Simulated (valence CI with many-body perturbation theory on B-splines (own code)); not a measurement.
# Level structure of Fr80+

Calculated by configuration interaction combined with many-body perturbation theory (CI+MBPT): five valence electrons over a frozen Dirac-Fock core [He], radial functions for each j: 9 s, 9 p, 8 d, 6 f, 3 g, 1 h, with the one-electron correlation potential Σ1 (screened to all orders), the two-electron term Σ2, the three-electron term Σ3, Breit, model QED; selected single and double excitations, second order for the rest, scaled by the run's own slope (own B-spline code, finite nucleus).

No measured spectrum was set against this ion. As an estimate, large intervals hold to a few tenths of a per cent, small ones and those within an open d or f shell to about a per cent. Among the levels kept, up to 2700 cm⁻¹ of a level comes from second order outside the variational space, and about a tenth of that is noise between levels of different J, which matters for small intervals.

Levels 1 to 44 of 44, with energies above the lowest level, (2s^2 2p1/2^2 2p3/2) J=3/2. "Leading %" is the weight of the configuration and term that name the level; weights of strongly mixed levels are sums over their largest components and can fall short, so below about 35 % the name and the second component can differ from the true leading terms, or belong to a minority configuration. In the jj column 3d3/2^4 stands for four electrons in 3d with j = 3/2. Lifetimes count E1, E2, E3, M1 and M2 decay at the calculated energies, and are blank where another channel may lead or the interval is too uncertain; long ones can be off by a factor of two.

```csv
No.,Configuration,Term,J,E (× 10³ cm⁻¹),Leading %,Lifetime,g,Leading jj
1,2s²2p³,²P°,3/2,0.00,49,,1.291,2s^2 2p1/2^2 2p3/2 (100 %)
2,2s²2p³,⁴S°,3/2,24171,56,4.18 ps,1.421,2s^2 2p1/2 2p3/2^2 (100 %)
3,2s²2p³,²D°,5/2,24349,100,23.6 ps,1.145,2s^2 2p1/2 2p3/2^2 (100 %)
4,2s²2p³,²P°,1/2,24916,100,7.77 ps,0.592,2s^2 2p1/2 2p3/2^2 (100 %)
5,2s2p⁴,⁴P,5/2,27824,68,64.7 fs,1.420,2s 2p1/2^2 2p3/2^2 (100 %)
6,2s2p⁴,²S,1/2,28909,66,18.8 fs,1.954,2s 2p1/2^2 2p3/2^2 (100 %)
7,2s2p⁴,²P,3/2,28918,53,9.82 fs,1.155,2s 2p1/2^2 2p3/2^2 (100 %)
8,2s²2p³,²P°,3/2,49166,51,1.33 ps,1.276,2s^2 2p3/2^3 (99 %)
9,2s2p⁴,⁴P,3/2,52296,86,20.0 fs,1.579,2s 2p1/2 2p3/2^3 (100 %)
10,2s2p⁴,²D,5/2,52648,68,20.1 fs,1.268,2s 2p1/2 2p3/2^3 (100 %)
11,2s2p⁴,²P,1/2,53368,66,8.19 fs,1.319,2s 2p1/2 2p3/2^3 (100 %)
12,2s2p⁴,²D,3/2,53409,56,8.28 fs,0.981,2s 2p1/2 2p3/2^3 (100 %)
13,2p⁵,²P°,3/2,57440,99,6.71 fs,1.284,2p1/2^2 2p3/2^3 (99 %)
14,2s2p⁴,⁴P,1/2,77758,42,9.68 fs,1.889,2s 2p3/2^4 (100 %)
15,2p⁵,²P°,1/2,81927,100,4.99 fs,0.592,2p1/2 2p3/2^4 (100 %)
16,2s²2p²3s,⁴P,1/2,97853,45,1.90 fs,1.977,2s^2 2p1/2^2 3s (100 %)
17,2s²2p²3p,²P°,1/2,98965,47,129 fs,0.635,2s^2 2p1/2^2 3p1/2 (100 %)
18,2s²2p²3p,²P°,3/2,106230,36,83.0 fs,1.313,2s^2 2p1/2^2 3p3/2 (100 %)
19,2s²2p²3d,²D,3/2,107100,43,1.97 fs,0.776,2s^2 2p1/2^2 3d3/2 (100 %)
20,2s²2p²3d,²D,5/2,108940,37,347 as,1.181,2s^2 2p1/2^2 3d5/2 (100 %)
21,2s²2p²3s,⁴P,3/2,122230,88,3.08 fs,1.640,2s^2 2p1/2 2p3/2 3s (100 %)
22,2s²2p²3s,²P,1/2,122330,67,1.39 fs,1.281,2s^2 2p1/2 2p3/2 3s (100 %)
23,2s²2p²3s,²D,5/2,122380,66,2.74 fs,1.286,2s^2 2p1/2 2p3/2 3s (100 %)
24,2s²2p²3s,²D,3/2,122460,64,1.46 fs,0.930,2s^2 2p1/2 2p3/2 3s (100 %)
25,2s²2p²3p,⁴P°,1/2,123320,49,205 fs,1.721,2s^2 2p1/2 2p3/2 3p1/2 (100 %)
26,2s²2p²3p,⁴D°,3/2,123370,54,172 fs,1.109,2s^2 2p1/2 2p3/2 3p1/2 (100 %)
27,2s²2p²3p,²F°,5/2,123470,51,137 fs,1.021,2s^2 2p1/2 2p3/2 3p1/2 (100 %)
28,2s²2p²3p,²P°,3/2,123940,43,94.0 fs,1.284,2s^2 2p1/2 2p3/2 3p1/2 (99 %)
29,2s2p³3s,⁴P°,5/2,125480,49,3.74 fs,1.564,2s 2p1/2^2 2p3/2 3s (100 %)
30,2s2p³3s,²P°,3/2,125780,36,1.61 fs,1.395,2s 2p1/2^2 2p3/2 3s (99 %)
31,2s2p³3s,²P°,1/2,126460,43,1.44 fs,0.820,2s 2p1/2^2 2p3/2 3s (100 %)
32,2s2p³3s,²P°,3/2,126560,40,3.02 fs,1.360,2s 2p1/2^2 2p3/2 3s (100 %)
33,2s2p³3p,²D,5/2,126690,27,956 as,1.299,2s 2p1/2^2 2p3/2 3p1/2 (100 %)
34,2s2p³3p,⁴P,3/2,126690,30,2.45 fs,1.626,2s 2p1/2^2 2p3/2 3p1/2 (100 %)
35,2s2p³3p,²P,1/2,127570,37,895 as,1.258,2s 2p1/2^2 2p3/2 3p1/2 (100 %)
36,2s2p³3p,²D,3/2,127580,36,1.36 fs,0.951,2s 2p1/2^2 2p3/2 3p1/2 (100 %)
37,2s²2p²3p,⁴D°,5/2,130500,52,78.7 fs,1.396,2s^2 2p1/2 2p3/2 3p3/2 (100 %)
38,2s²2p²3p,²P°,1/2,130540,37,68.5 fs,1.545,2s^2 2p1/2 2p3/2 3p3/2 (100 %)
39,2s²2p²3p,²D°,3/2,130580,53,68.0 fs,1.094,2s^2 2p1/2 2p3/2 3p3/2 (100 %)
40,2s²2p²3p,²F°,7/2,130620,66,69.0 fs,1.199,2s^2 2p1/2 2p3/2 3p3/2 (100 %)
41,2s²2p²3p,⁴S°,3/2,130840,34,88.2 fs,1.411,2s^2 2p1/2 2p3/2 3p3/2 (100 %)
42,2s²2p²3p,²D°,5/2,130920,67,71.0 fs,1.159,2s^2 2p1/2 2p3/2 3p3/2 (100 %)
43,2s²2p²3p,²P°,1/2,131160,87,49.9 fs,0.597,2s^2 2p1/2 2p3/2 3p3/2 (100 %)
44,2s²2p²3d,⁴F,3/2,131520,43,940 as,0.914,2s^2 2p1/2 2p3/2 3d3/2 (100 %)
```

The ionisation energy to 2s²2p² ³P0 of the next ion comes out as 23576 eV (NIST: 23570 ± 150 eV (theoretical)). All 44 levels together are meant to be complete up to 131520 × 10³ cm⁻¹.

Timing: the run behind this took 29 s of wall time on one thread of Arm Neoverse V1. The host was shared, so the time is rough.
